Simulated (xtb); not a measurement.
The aim was a calculation of C₃H₇O, doublet, geometry from GFN2-xTB, atoms displaced at random by about 0.06 Å a coordinate with GFN2-xTB (xtb).

Input for xtb:
```
$ xtb mol.xyz --gfn 2 --chrg 0 --uhf 1 --ohess --iterations 3 --json

# file mol.xyz
11

O      0.03333561    -0.63386467     0.14191579
C     -0.15961577     0.58719845    -0.16780980
C      1.30315845    -1.20268061     0.03235303
C     -1.41354523     1.22851974    -0.03133909
H      0.78487889     1.16916465    -0.61295694
H      1.31268874    -2.25034464     0.16919199
H      1.62330398    -0.93686495    -0.97475331
H      2.04420126    -0.68149522     0.77759452
H     -1.93316348     1.09893240    -1.07209963
H     -2.01576897     0.69158977     0.73738231
H     -1.46676141     2.34040149     0.26151867
```

It wrote (shortened):

```
          :  Broyden damping             0.4000000          :
          :  net charge                          0          :
          :  unpaired electrons                  1          :
          ...................................................

 iter      E             dE          RMSdq      gap      omega  full diag
   1    -14.0575750 -0.140576E+02  0.379E+00    6.95       0.0  T
   2    -14.0862628 -0.286878E-01  0.209E+00    6.92       1.0  T
   3    -14.0868584 -0.595590E-03  0.926E-01    6.96       1.0  T

   *** convergence criteria cannot be satisfied within 3 iterations ***

         #    Occupation            Energy/Eh            Energy/eV
      -------------------------------------------------------------
         1        2.0000           -0.7206342             -19.6095
       ...           ...                  ...                  ...
         7        2.0000           -0.5173210             -14.0770
         8        2.0000           -0.4857579             -13.2181
         9        2.0000           -0.4739895             -12.8979
        10        2.0000           -0.4673237             -12.7165
        11        2.0000           -0.4451807             -12.1140
ERROR STOP

Error termination. Backtrace:
        12        2.0000           -0.4275922             -11.6354
        13        1.0000           -0.2434688              -6.6251 (HOMO)
        14                          0.0123497               0.3361 (LUMO)
        15                          0.0587512               1.5987
        16                          0.0607653               1.6535
        17                          0.0928281               2.5260
        18                          0.1268070               3.4506
       ...                                ...                  ...
        23                          0.4786880              13.0258
      -------------------------------------------------------------
                  HL-Gap            0.2558185 Eh            6.9612 eV
             Fermi-level           -0.2255450 Eh           -6.1374 eV

########################################################################
[ERROR] Program stopped due to fatal error
-3- Single point calculation terminated
-2- xtb_calculator_singlepoint: Electronic structure method terminated
-1- scf: Self consistent charge iterator did not converge
########################################################################

abnormal termination of xtb
```

Question: What went wrong, and how is it mended?

Answer: --iterations 3 is too few SCF cycles. The run doesn't converge: `-1- scf: Self consistent charge iterator did not converge`. Mend: leave the default.
```diff
-$ xtb mol.xyz --gfn 2 --chrg 0 --uhf 1 --ohess --iterations 3 --json
+$ xtb mol.xyz --gfn 2 --chrg 0 --uhf 1 --ohess --json
```
The mended run converges and, with --ohess, relaxes the geometry to a total energy of -13.97163 Eh. The E column of the SCF iterations is the electronic energy alone, without the repulsion term; at the relaxed geometry that is -14.08698 Eh.
